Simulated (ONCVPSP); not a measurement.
Pseudopotential generation for Ba: ONCV, PBE, scalar-relativistic.

ONCVPSP 4.0.1 input, shortened (lines: element, Z, core and valence counts, functional; n l f; lmax; l rc ep ncon nbas qcut; lloc lpopt rc5 dvloc0; l nproj debl; icmod fcfact rcfact), PBE, scalar-relativistic:

```
  Ba 56.00   11    1        4      upf
    1    0    2.00
    2    0    2.00
    2    1    6.00
    3    0    2.00
    3    1    6.00
    3    2   10.00
    4    0    2.00
    4    1    6.00
    4    2   10.00
    5    0    2.00
    5    1    6.00
    6    0    2.00
    2
    0    3.90    0.00    3    6    1.80
    1    3.25    0.17    4    8    2.90
    2    4.15    0.02    3    7    2.00
    4    3    2.30    0.00
    0    2    2.00
    1    2    2.90
    2    2    2.50
    0    0.00    0.00
```

All-electron outer shells of the reference configuration (PBE, scalar-relativistic, ld1.x):

```csv
shell,level (eV),outermost node (bohr),outermost maximum (bohr)
6s,-3.23,1.97,4.16
```

Task: Does the generator finish with these settings?

Result: No. ONCVPSP 4.0.1 stopped with "ERROR pspot: first pseudo wave function has node, program will stop": the optimised pseudo-wave of the first projector has a node, so the radial equation cannot be inverted for a potential. It happened in the s channel.

Timing: the ONCVPSP run behind this lasted 0.58 s of wall time on one thread (processor not recorded).
